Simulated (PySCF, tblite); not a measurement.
Isomers of C8H7S (doublet state), one GFN2-xTB conformer each. Single-point energies are computed at B3LYP/pcH-1 (PySCF, gas phase, no added dispersion term), electronic only. GFN2-xTB treats the open shell by occupation alone, and not every SCF solution was tested for stability.

Question: Rank them by B3LYP/pcH-1 energy, lowest first (kcal/mol).
A. `[CH2:1]/[CH:2]=[CH:3]\[C:4](=[C:5]=[S:6])[C:7]#[C:8][CH3:9]` (doublet state) with H–C1–C2–C3 0° and 180°, C2–C3–C4–C5 0°
B. `[CH2:1][C:2]#[C:3][C:4](=[C:5]=[S:6])/[CH:7]=[CH:8]\[CH3:9]` (doublet state) with C3–C4–C7–C8 -173°
C. `[CH3:1]/[C:2]=[CH:3]\[C:4](=[C:5]=[S:6])[C:7]#[C:8][CH3:9]` (doublet state) with C2–C3–C4–C5 -179°

Answer: A (0.0), B (4.3), C (25.6).

Neighbours under 5.0 kcal/mol apart ([CH2]/C=C\C(=C=S)C#CC and [CH2]C#CC(=C=S)/C=C\C) can change places with a better method, another conformer or zero-point energy. GFN2-xTB itself gives, in the same order: 0.0, 6.8, 24.5. Both levels put the same isomer lowest; measured from each level's own lowest isomer, the values differ by up to 2.5 kcal/mol ([CH2]C#CC(=C=S)/C=C\C: 6.8 against 4.3).

What happens when harmonic zero-point energies from GFN2-xTB frequencies are added?

| SMILES | ZPE (kcal/mol) | electronic (kcal/mol) | with ZPE (kcal/mol) |
| --- | --- | --- | --- |
| [CH2]/C=C\C(=C=S)C#CC | 71.6 | 0.0 | 0.0 |
| [CH2]C#CC(=C=S)/C=C\C | 70.9 | 4.3 | 3.6 |
| C/[C]=C\C(=C=S)C#CC | 70.9 | 25.6 | 24.8 |

The zero-point energies span 0.7 kcal/mol. The order is unchanged.

Wall-clock times with 16 atoms in the input: PySCF (3 runs), 2.1 to 2.8 min each. They ran on one thread of Arm Neoverse V1 or Arm Neoverse V2. The times give a sense of scale. The hosts were shared, so the times are rough.
